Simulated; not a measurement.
Reaction (cleavage of the B–Sn bond): `[BH2][SnH2][CH2]F` + `N#CO` → `BOC#N` + `F[CH2][SnH3]`

Isolated molecules relaxed with PBE0-D4/def2-TZVP; ΔE leaves out vibrations. CBS: MP2 limit from def2 TZ/QZ plus the TZ coupled-cluster correction, frozen cores. This one scheme is used for every species. Functionals use def2-TZVPP. Elements past krypton have def2 core potentials. For Sn outer-core shells are correlated without core-valence functions, which leaves a few kJ/mol of doubt a bond. One conformer a species, not always the lowest.

`[BH2][SnH2][CH2]F`:

```xyz
10

B     1.725    0.955    0.607
Sn   -0.375    0.173    0.748
C    -0.921   -0.867   -1.084
F    -0.663   -0.052   -2.180
H     2.030    2.016    1.058
H     2.570    0.295    0.081
H    -1.559    1.371    1.045
H    -0.489   -0.984    2.011
H    -0.335   -1.783   -1.194
H    -1.983   -1.123   -1.091
```

`N#CO`:

```xyz
4

N    -0.504   -1.510   -0.279
C    -0.245   -0.394   -0.158
O    -0.008    0.871   -0.065
H     0.757    1.032    0.502
```

`BOC#N`:

Cartesian coordinates in Å:
```
B -0.510 -0.558 -0.651
O 0.573 0.257 -0.378
C 0.775 0.779 0.782
N 1.007 1.272 1.797
H -1.291 -0.790 0.216
H -0.555 -0.960 -1.767
```

`F[CH2][SnH3]`:

Z-matrix (Å, degrees):
```
C
Sn 1 2.169
F 1 1.386 2 110.1
H 1 1.093 2 110.6 3 119.7
H 1 1.093 2 110.6 3 -119.7
H 2 1.709 1 108.5 3 180.0
H 2 1.705 1 109.3 3 -60.4
H 2 1.705 1 109.3 3 60.3
```

```tsv
level	ΔE (kJ/mol)
ωB97M-V	-139.8
MP2/CBS(def2)	-135.4
```

**Question.** What does CCSD(T)/CBS give? (Best estimate.)

**Answer.** Computed: -134.5 kJ/mol. The listed levels differ from it by -5.3, -0.9 kJ/mol.

Largest T1 diagnostic among the species: 0.016.

In def2-TZVPP, CCSD(T) changes the Hartree–Fock value by +12.5 kJ/mol (the triples alone add +0.1 kJ/mol) and MP2 changes it by +11.5 kJ/mol.

CCSD(T)/CBS has its own doubt, a few kJ/mol and more with outer-core shells, so smaller differences from it don't rank the levels.

Wall times of runs on species here (4 to 10 atoms): PBE0-D4/def2-TZVPP single point (4 runs), 1.6 to 2.6 s each on 2 to 4 threads; wB97M-V/def2-TZVPP single point (4 runs), 4.4 to 9 s each on 2 to 4 threads; PBE0-D4/def2-TZVP relaxation (4 runs), 11 to 76 s each on 2 to 4 threads; PBE0-D4/def2-TZVP vibrational analysis (3 runs), 22 to 65 s each on 2 threads. They ran on various AMD EPYC, Arm Neoverse and Intel Xeon processors. The hosts were shared, so the times are rough. The program was a development build.
